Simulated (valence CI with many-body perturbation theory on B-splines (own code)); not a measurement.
## Md⁹⁶⁺: E2, E3, M1, M2 decay

Calculated by valence CI with perturbative core correlation (CI+MBPT): three valence electrons over a frozen Dirac-Fock core [He], a basis of 11 s, 11 p, 10 d, 8 f, 5 g, 2 h functions for each j, with the one-electron correlation potential Σ1, the two-electron term Σ2, the three-electron term Σ3, Breit, model QED; selected CI, second order for the rest, scaled by the run's own slope (own B-spline code, finite nucleus).

The last digits are not significant, and no measured levels were compared; by estimate large intervals hold to a few tenths of a per cent, small ones and those within an open d or f shell to about a per cent.

Lines 1 to 50 of 107 in falling wavelength, among levels below 291410 × 10³ cm⁻¹, chosen from the decays that carry over 1 % of a level's rate. Wavelengths and rates use the calculated energies. Electric multipoles are in the length gauge with retardation, E1 and E2 with the static RPA response of the core. M1 uses the relativistic operator with retardation. Weak lines are less certain than strong ones. Lines between different terms over intervals too small for the method are left out, as are lines whose strength nearly cancels. The highest levels of a list are the least certain.

Levels are named by their leading jj configuration (3d3/2^4 stands for four electrons in 3d with j = 3/2), which in mixed levels can hold well under half, so a name can repeat and another be missing. Letters in brackets count levels of one name in rising energy.

```csv
λ vac (nm),Upper,Lower,Type,A (s⁻¹),Branch %
0.1938,(2s 2p1/2 2p3/2) J=3/2 [a],(2s 2p1/2^2) J=1/2,M1,1.29e+12,28.1
0.1926,(2s 2p1/2 2p3/2) J=5/2,(2s 2p1/2^2) J=1/2,E2,3.19e+10,59.1
0.1903,(2s 2p3/2 3p3/2) J=7/2,(2s 2p1/2 3p3/2) J=5/2,M1,1.15e+12,1.7
0.1903,(2s 2p3/2 3d5/2) J=9/2,(2s 2p1/2 3d5/2) J=7/2,M1,1.16e+12,28.7
0.1901,(2s 2p3/2^2) J=5/2,(2s 2p1/2 2p3/2) J=5/2,M1,1.07e+12,1.3
0.1896,(2s^2 2p3/2) J=3/2,(2s^2 2p1/2) J=1/2,M1,1.13e+12,39.1
0.1896,(2s^2 2p3/2) J=3/2,(2s^2 2p1/2) J=1/2,E2,4.18e+10,1.4
0.1793,(2s 2p1/2 2p3/2) J=5/2,(2s^2 2p1/2) J=1/2,M2,6.81e+09,12.6
0.1335,(2s 2p1/2 5g9/2) J=7/2,(2s 2p1/2 3d5/2) J=3/2,E2,6.41e+12,1.7
0.1333,(2p1/2^2 5g9/2) J=9/2,(2p1/2^2 3d5/2) J=5/2,E2,9.19e+12,2.4
0.1333,(2s 2p1/2 5g9/2) J=9/2 [b],(2s 2p1/2 3d5/2) J=5/2 [b],E2,7.55e+12,2.0
0.1332,(2s 2p1/2 5g9/2) J=9/2 [a],(2s 2p1/2 3d5/2) J=5/2 [a],E2,8.64e+12,2.2
0.1331,(2s^2 5g9/2) J=9/2,(2s^2 3d5/2) J=5/2,E2,9.15e+12,2.4
0.1331,(2s 2p1/2 5g9/2) J=11/2,(2s 2p1/2 3d5/2) J=7/2,E2,9.18e+12,2.4
0.1276,(2s 2p1/2 5g7/2) J=5/2,(2s 2p1/2 3d3/2) J=1/2,E2,5.74e+12,1.4
0.1276,(2s 2p1/2 5g7/2) J=7/2 [b],(2s 2p1/2 3d3/2) J=3/2 [b],E2,6.01e+12,1.5
0.1275,(2p1/2^2 5g7/2) J=7/2,(2p1/2^2 3d3/2) J=3/2,E2,8.63e+12,2.2
0.1274,(2s^2 5g7/2) J=7/2,(2s^2 3d3/2) J=3/2,E2,8.58e+12,2.2
0.1274,(2s 2p1/2 5g7/2) J=7/2 [a],(2s 2p1/2 3d3/2) J=3/2 [a],E2,7.88e+12,2.0
0.1273,(2s 2p1/2 5g7/2) J=9/2,(2s 2p1/2 3d3/2) J=5/2,E2,8.56e+12,2.2
0.07457,(2s 2p1/2 3p1/2) J=1/2 [a],(2s 2p1/2 2p3/2) J=3/2 [a],E2,1.42e+13,1.6
0.07437,(2s^2 3p1/2) J=1/2,(2s^2 2p3/2) J=3/2,E2,1.83e+13,30.1
0.07437,(2s^2 3p1/2) J=1/2,(2s^2 2p3/2) J=3/2,M1,1.74e+12,2.9
0.07437,(2s 2p3/2 3p1/2) J=3/2 [a],(2s 2p3/2^2) J=5/2,E2,8.70e+12,1.0
0.06740,(2s 2p3/2 3p3/2) J=7/2,(2s 2p3/2^2) J=3/2,E2,7.67e+11,1.2
0.06719,(2s 2p1/2 3p3/2) J=5/2,(2s 2p1/2 2p3/2) J=3/2 [b],E2,2.63e+12,2.8
0.06677,(2s 2p3/2 3p3/2) J=7/2,(2s 2p3/2^2) J=5/2,E2,7.34e+12,11.0
0.06674,(2s 2p1/2 3p3/2) J=5/2,(2s 2p1/2 2p3/2) J=5/2,E2,5.71e+12,6.2
0.06672,(2s 2p1/2 3p3/2) J=3/2 [a],(2s 2p1/2 2p3/2) J=3/2 [a],E2,7.52e+12,1.6
0.06670,(2s 2p3/2 3p3/2) J=1/2 [b],(2s 2p3/2^2) J=3/2,E2,1.29e+13,3.3
0.06665,(2s^2 3p3/2) J=3/2,(2s^2 2p3/2) J=3/2,E2,1.03e+13,11.5
0.06659,(2s 2p1/2 3p3/2) J=5/2,(2s 2p1/2 2p3/2) J=3/2 [a],E2,1.09e+12,1.2
0.06495,(2s 2p3/2 3d5/2) J=9/2,(2s 2p3/2^2) J=5/2,M2,1.10e+12,27.3
0.06495,(2s 2p3/2 3d5/2) J=9/2,(2s 2p3/2^2) J=5/2,E3,7.20e+10,1.8
0.04963,(2s 2p1/2 3p3/2) J=3/2 [a],(2s 2p1/2^2) J=1/2,E2,5.02e+12,1.1
0.04956,(2s 2p1/2 3p3/2) J=5/2,(2s 2p1/2^2) J=1/2,E2,1.01e+13,10.8
0.04941,(2s 2p3/2 3p3/2) J=7/2,(2s 2p1/2 2p3/2) J=5/2,E2,5.12e+12,7.7
0.04941,(2s 2p3/2 3p3/2) J=7/2,(2s 2p1/2 2p3/2) J=5/2,M1,9.88e+11,1.5
0.04933,(2s 2p3/2 3p3/2) J=7/2,(2s 2p1/2 2p3/2) J=3/2 [a],E2,8.80e+12,13.2
0.04931,(2s^2 3p3/2) J=3/2,(2s^2 2p1/2) J=1/2,E2,1.33e+13,14.8
0.04931,(2s^2 3p3/2) J=3/2,(2s^2 2p1/2) J=1/2,M1,9.61e+11,1.1
0.04928,(2s 2p3/2 3p3/2) J=1/2 [b],(2s 2p1/2 2p3/2) J=3/2 [b],E2,1.17e+13,2.9
0.04925,(2s 2p1/2 4p3/2) J=5/2,(2s 2p1/2 2p3/2) J=5/2,E2,3.40e+12,1.5
0.04919,(2s^2 4p3/2) J=3/2,(2s^2 2p3/2) J=3/2,E2,4.47e+12,2.2
0.04888,(2s 2p1/2 4f7/2) J=5/2,(2s 2p1/2 2p3/2) J=1/2,E2,2.73e+13,2.2
0.04888,(2p1/2^2 4f7/2) J=7/2,(2p1/2^2 2p3/2) J=3/2,E2,4.51e+13,3.6
0.04887,(2s 2p1/2 4f7/2) J=7/2 [b],(2s 2p1/2 2p3/2) J=3/2 [b],E2,2.41e+13,1.9
0.04874,(2s^2 4f5/2) J=5/2,(2s^2 2p3/2) J=3/2,E2,1.43e+13,1.1
0.04864,(2s 2p1/2 4f7/2) J=9/2,(2s 2p1/2 2p3/2) J=5/2,E2,5.03e+13,4.1
0.04864,(2s 2p1/2 4f7/2) J=7/2 [a],(2s 2p1/2 2p3/2) J=3/2 [a],E2,3.64e+13,2.9
```

Run time: the run behind this needed 71 s on one thread of Arm Neoverse V2. The host was shared with other jobs.
